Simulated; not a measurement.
Frontier orbitals of C2H5GeN, SMILES `[GeH3][CH]1C=N1`.

```csv
atom,x (Å),y (Å),z (Å)
Ge1,1.123,0.445,-0.532
C2,-0.300,-0.089,0.692
C3,-1.603,-0.540,0.251
N4,-0.896,-1.513,0.563
H5,2.463,-0.167,-0.093
H6,0.765,-0.045,-1.944
H7,1.260,1.979,-0.537
H8,-0.212,0.264,1.720
H9,-2.600,-0.335,-0.120
```

Charge 0, multiplicity 1. Correlated methods include outer-core shells of Ge, which these sets cover unevenly. Scalar relativity is left out up to krypton. Geometry: relaxed with PBE0-D4/def2-TZVP. Basis def2-TZVPP.

Orbital energies of one run (eV). Highest occupied ones, from the top: -6.66, -6.80, -8.19, -8.33, -9.18, -10.35, -11.74, -13.48, -14.73, -15.99, -25.14, -29.44, -29.45, -29.51. Empty: -1.94, 0.19, 0.26, 0.57, 0.78, 1.39.

Which functional gave them?
A. BHLYP
B. HSE06 (plane-wave form)
C. PBE
D. LC-ωPBE

C. HOMO energies: PBE -6.66, LC-ωPBE -10.65, HSE06 -7.53, BHLYP -9.02 eV.

LC-ωPBE has ω = 0.4 bohr⁻¹.

Wall-clock times of runs on this molecule (9 atoms): LC-wPBE/def2-TZVPP single point, 3.6 s; PBE0-D4/def2-TZVP vibrational analysis, 3 min. They ran on 2 threads of Arm Neoverse V1. The hosts were shared, and the program was a development build.
